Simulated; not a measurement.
Reactions of `FC(F)(F)C[O][GaH2]`.

Gas-phase electronic energies from the program, PBE0-D4/def2-TZVP geometries. CCSD(T)/CBS is the MP2 limit (def2-TZVPP, def2-QZVPP) plus CCSD(T) − MP2 in def2-TZVPP, frozen cores. This one scheme is used for every species. Functionals use def2-TZVPP. For Ga outer-core shells are correlated without core-valence functions, which leaves a few kJ/mol of doubt a bond. Scalar relativity is left out up to krypton. Each species was taken in one conformer, which may not be the lowest.

```
                                                    reaction  MP2/CBS(def2) (eV)  r2SCAN-D4 (eV)  CCSD(T)/def2-SVP (eV)  CCSD(T)/CBS(def2) (eV)
`FC(F)(F)C[O][GaH2]` + CH₃NH₂ → `CNCC(F)(F)F` + `[OH][GaH2]`               -0.31           -0.23                  -0.21                   -0.26
`FC(F)(F)C[O][GaH2]` + `CCN` → `CC[NH][GaH2]` + `OCC(F)(F)F`                0.12            0.18                   0.19                    0.14
    `FC(F)(F)C[O][GaH2]` + H₂S → `[SH][GaH2]` + `OCC(F)(F)F`               -0.32           -0.33                  -0.18                   -0.31
  `FC(F)(F)C[O][GaH2]` + `BC` → `C[BH][GaH2]` + `OCC(F)(F)F`                0.99            0.91                   1.09                    0.92
```

Largest T1 diagnostic: 0.015, for `[OH][GaH2]`.

Wall-clock times of runs on species here: PBE0-D4/def2-TZVP vibrational analysis (11 runs), 2.9 s to 5.7 min each. They ran on 2 to 4 threads of various AMD EPYC, Arm Neoverse and Intel Xeon processors (where recorded), plus one NVIDIA H100 GPU for one of the runs. Some shared hosts and GPUs; development build.
